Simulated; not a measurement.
The cation of `CC[SiH2]F` at the neutral geometry.

```yaml
crystal:
  periodic: [false, false, false]
  atoms:
    - {symbol: C, position_ang: [-0.708841, 1.197412, 0.250418]}
    - {symbol: C, position_ang: [-0.181369, -0.173754, 0.667822]}
    - {symbol: Si, position_ang: [0.831181, -1.023408, -0.639521]}
    - {symbol: F, position_ang: [-0.066665, -1.233258, -1.954186]}
    - {symbol: H, position_ang: [-1.353766, 1.123214, -0.628049]}
    - {symbol: H, position_ang: [-1.291612, 1.661782, 1.049321]}
    - {symbol: H, position_ang: [0.107663, 1.879545, -0.000359]}
    - {symbol: H, position_ang: [0.449377, -0.090219, 1.561771]}
    - {symbol: H, position_ang: [-1.007586, -0.837506, 0.946163]}
    - {symbol: H, position_ang: [1.999499, -0.195748, -1.039005]}
    - {symbol: H, position_ang: [1.287519, -2.365060, -0.193875]}
basis:
  gaussian: {orbitals: def2-TZVPP}
total_charge: 1
magnetization: {spin_polarized: true, initial_magnetization: 1}
hamiltonian: {xc: r2scan, dispersion: d4}
```

```sh
$ dft run in.yaml --threads 2 --pin off --events-out ev --progress --plain --max-ram 32768MiB --backend cpu
```

It prints (some lines left out):

```
Functional definition: r2SCAN
1217 factors; their error is unknown
mean field evaluation 1: about -12750.9417 eV, gradient 7.2e1 eV
mean field evaluation 2: about -12648.7846 eV, gradient 1.5e2 eV
mean field evaluation 4: about -12770.8296 eV, gradient 1.6e1 eV
mean field evaluation 8: about -12773.1699 eV, gradient 1.5e0 eV
mean field evaluation 16: about -12773.1505 eV, gradient 9.2e-3 eV
mean field -12773.15048206 eV, -469.4046222635 hartree, gradient 2.9e-5 eV, S^2 0.754469; 4 other end points of the search recorded, 0 dependent functions left out
reference -12773.15049590 eV, -469.4046227720 hartree; 21, 20 occupied and 212, 213 virtual orbitals, 1217 factors
Total energy: -12773.18817618 eV, -469.4060074966 hartree
```

Run time 14 s (2 threads of an AMD EPYC 7R13 on a shared host); peak host memory 0.44 GiB.
